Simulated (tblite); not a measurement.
Species: C4H10As2F2.
Structure used (GFN2-xTB), in Å, numbered top down from 1:
```
atom  x, y, z in Å
C1    -0.3705   -1.1725    1.0172
C2    -0.3179   -0.1460   -0.1064
As3   -1.2029    1.5967    0.3693
C4     1.1148    0.0894   -0.5742
As5    2.2606    0.9267    0.8161
C6    -1.1259   -0.6555   -1.2873
F7    -2.4232   -0.8523   -0.9338
F8    -1.1715    0.2995   -2.2589
H9     0.1667   -0.7933    1.8900
H10   -1.4025   -1.3747    1.3063
H11    0.0942   -2.1117    0.7079
H12   -2.3877    0.9401    1.0179
H13   -0.5330    1.6551    1.7226
H14    1.1152    0.7221   -1.4677
H15    1.5721   -0.8710   -0.8507
H16    3.4470    1.0135   -0.1060
H17    1.8949    2.3395    0.4500
H18   -0.7568   -1.5866   -1.7472
```

Level: GFN2-xTB in tblite, geometry and Hessian alike; calculated harmonic values, unscaled, isolated species. This tight-binding method is rough: wavenumbers can miss measured ones by several per cent, in bad cases by 10 to 20. Modes of hydrogen on arsenic can be 10 to 20 % off. One conformer, not necessarily the lowest.

Harmonic wavenumbers (cm⁻¹): 51.2, 67.8, 114.9, 141.2, 168.8, 183.1, 219.9, 247.6, 268.7, 271.3, 307.2, 434.2, 475.0, 498.8, 575.7, 630.6, 684.2, 736.3, 744.3, 771.0, 851.7, 932.2, 958.4, 997.7, 1014.6, 1027.5, 1045.2, 1061.9, 1142.5, 1178.5, 1206.5, 1238.3, 1260.7, 1280.4, 1406.4, 1453.3, 1475.1, 1482.8, 1868.0, 1906.2, 1912.2, 1935.5, 2865.7, 2872.6, 2925.2, 2963.4, 2970.8, 2998.3.

A = 1435, B = 568.7, C = 496.5 MHz; mass 245.918 u (most abundant isotopes); point group C1, symmetry number 1.

Problem. Zero-point energy?

Solution. Half the sum of the wavenumbers: 26912 cm⁻¹ = 321.94 kJ/mol.

Problem. Entropy at 298.15 K, 1 bar (ideal gas, RRHO, classical rotation)?

Solution. Translation 177.51, rotation 129.92, vibration 139.35: S = 446.8 J/(mol K).

Problem. And Cp and H(298.15 K) − H(0)?

Solution. Cp = 175.89 J/(mol K), of which vibrations give 142.63 (their classical limit is 48 R = 399.1); H(298.15 K) − H(0) = 32.11 kJ/mol without the zero-point energy, 22.19 from vibrations.

Problem. How do the functions run with temperature in this model?

Solution. 
| T (K) | S (J/(mol K)) | Cp (J/(mol K)) | H − H(0) (kJ/mol) | G − H(0) (kJ/mol) | ln q(vib) |
| --- | --- | --- | --- | --- | --- |
| 50 | 260.8 | 56.6 | 2.10 | -10.94 | 0.48 |
| 100 | 309.9 | 87.6 | 5.73 | -25.26 | 1.77 |
| 373.15 | 489.5 | 205.9 | 46.44 | -136.23 | 10.04 |
| 500 | 556.1 | 249.0 | 75.41 | -202.62 | 13.70 |
| 750 | 669.2 | 308.0 | 145.64 | -356.23 | 20.46 |
| 1000 | 763.2 | 344.5 | 227.55 | -535.61 | 26.60 |

q(vib) and H(0) count from the zero-point level.

Problem. What must be added to the electronic energy to get the Gibbs energy at 298.15 K and 1 bar?

Solution. ZPE + [H(298.15 K) − H(0)] − T·S = 321.94 + 32.11 − 133.21 = 220.84 kJ/mol.

Problem. Which modes carry the vibrational entropy at 298.15 K?

Solution. 51.2 cm⁻¹: 19.96; 67.8 cm⁻¹: 17.64; 114.9 cm⁻¹: 13.32; 141.2 cm⁻¹: 11.66; 168.8 cm⁻¹: 10.25; 183.1 cm⁻¹: 9.61 J/(mol K); the other 42 give 56.91 together.

Problem. Blend soft modes into free rotors: weight 1/[1 + (100 cm⁻¹/ν̃)⁴] for the oscillator and the rest for a rotor with moment μB/(μ + B), μ = h/(8π²ν), B = 10⁻⁴⁴ kg m². What vibrational entropy results?

Solution. 130.20 J/(mol K) in place of 139.35, which changes −T·S at 298.15 K by +2.73 kJ/mol.

Hindered rotation and anharmonicity are outside this model. Other conformers, if any are populated, would add a mixing term that is left out. The structure is chiral; the term R ln 2 for an equal mix with its mirror image is left out.
